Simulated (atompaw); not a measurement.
**PBE PAW (atompaw) dataset for O, scalar-relativistic all-electron reference.**

atompaw 4.2.0.5 was run on this input:

```
O 8
GGA-PBE scalarrelativistic loggrid 1500 logderivrange -5 5 251
2 2 0 0 0 0
2 1 3
0 0 0
c
v
v
2
2.20 1.70 2.00 1.15
y
1.55
n
y
0.65
n
y
0.1
y
2.45
n
custom rrkj vanderbiltortho sinc
3 0 troulliermartins
0.80
2.20
2.20
2.20
2.20
2.20
PWSCFOUT
UPFDX 0.0125d0 UPFXMIN -7.d0 UPFZMESH 8.d0
END
```

Command:

```bash
atompaw < O.input > O.log
```

Output (summary file):

```
Completed calculations for O (AE)

 Exchange-correlation type: GGA, Perdew-Burke-Ernzerhof

 Radial integration grid is logarithmic
 r0 =   9.4606701E-04 h =   7.5685361E-03   n =      1500 rmax =   8.0000000E+01

 Scalar relativistic calculation

 AEatom converged in  20 iterations
   nz     =   8.00
   delta  =       7.503880744788E-17

 All Electron Orbital energies:
  n  l      occupancy      energy
  1  0      2.0000000E+00 -3.9216388E+01
  2  0      2.0000000E+00 -2.9152297E+00
  2  1      3.0000000E+00 -1.7970375E+00

 Total energy
   Total                    :     -148.79604133169786

 ---
 Completed calculations for O (SC)

 Exchange-correlation type: GGA, Perdew-Burke-Ernzerhof

 Radial integration grid is logarithmic
 r0 =   9.4606701E-04 h =   7.5685361E-03   n =      1500 rmax =   8.0000000E+01

 Scalar relativistic calculation

 SCatom converged in   1 iterations
   nz     =   8.00
   delta  =       1.597107763730E-17

 Valence Electron Orbital energies:
  n  l      occupancy      energy
   2  0      2.0000000E+00 -2.9152297E+00
   2  1      3.0000000E+00 -1.7970375E+00

 Total energy
   Total                    :     -148.79604133282899
   Valence                  :      -39.94989827924790

 PAW parameters:
       lmax =            2
         rc =    2.2125038548566240
        irc =         1026
   rc_shape =    1.7103005514769722
    rc_vloc =    2.0050914257480121
    rc_core =    1.1535434207955506
   Vloc: Norm-conserving Troullier-Martins with l= 3;e=   0.0000E+00
   Projector type: RRKJ pseudization + Vanderbilt ortho.
   Sinc^2 compensation charge shape zeroed at   1.7103E+00

 Number of basis functions     6
 No.   n  nodes  l      Energy         Cp coeff         Occ
  1    2    1    0   -0.2915230E+01 -0.3678403E+01  0.2000000E+01
  2  999    2    0    0.1550000E+01  0.1154783E+01  0.0000000E+00
  3    2    0    1   -0.1797037E+01  0.5561669E+02  0.3000000E+01
  4  999    1    1    0.6500000E+00 -0.7284057E+02  0.0000000E+00
  5  999    0    2    0.1000000E+00  0.1567452E+03  0.0000000E+00
  6  999    1    2    0.2450000E+01  0.4302994E+01  0.0000000E+00

 Eigenvalues of overlap operator (in the basis of projectors):
    1        4.32094964E-01
    2        6.11715602E-01
    3        1.81449267E+00
    4        2.22586592E+02
    5        1.89921179E+03
    6        8.45957089E+04

 Orbital leakage outside PAW augmentation regions
   orb  is_core?  %out_of_sphere
   1 0    T           0.00
   2 0    F           2.69
   2 1    F           5.13

 Summary of PAW energies
   Total valence energy     :    -39.94403752674784
   Smooth energy            :      6.37207210198953
   One center               :    -46.31610962873737
   Smooth kinetic           :      6.91662167428542
   Vloc energy              :     -0.68441925982503
   Smooth exch-corr         :     -3.03322050469468
   One-center xc            :    -12.63073828866681
```

The run took about 0.8 s on one core of a shared server CPU.
